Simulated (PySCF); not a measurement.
**Ionisation energy of Lr(73+) by level of theory**

Lr(73+) [Ar] 3d10 4s2 (1S) → Lr(74+) [Ar] 3d10 4s1 (2S), as a difference of total energies. Calculation: PySCF 2.14, in an even-tempered Gaussian basis (17 s from 14 bohr⁻², ratio 2.5; 14 p from 18 bohr⁻², ratio 2.5; 7 d from 32 bohr⁻², ratio 2.5; 4 f from 79 bohr⁻², ratio 2.7; 4 g from 120 bohr⁻², ratio 2.7); scalar relativity by spin-free X2C-1e. Correlated levels: outer shells: [Ne] frozen; virtual orbitals above 40 to 60 times the deepest correlated orbital energy dropped. The calculations carry no spin-orbit coupling.

```tsv
method	ionisation energy (eV)
UHF	6279.9
LDA	6292.3
PBE	6294.8
PBE0	6291.3
r2SCAN	6284.9
M06-L	6282.8
M06	6287.5
MP2 (outer shells)	6282.9
SCS-MP2 (outer shells)	6282.8
```

How much does correlation contribute at MP2 (outer shells)?

6282.9 − (6279.9) = 3.0 eV, measured against UHF.

Breit and QED terms and the two-electron picture change are absent.

For comparison: 6290 ± 90 eV (theoretical estimate listed by NIST; NIST Atomic Spectra Database, ionization energies).
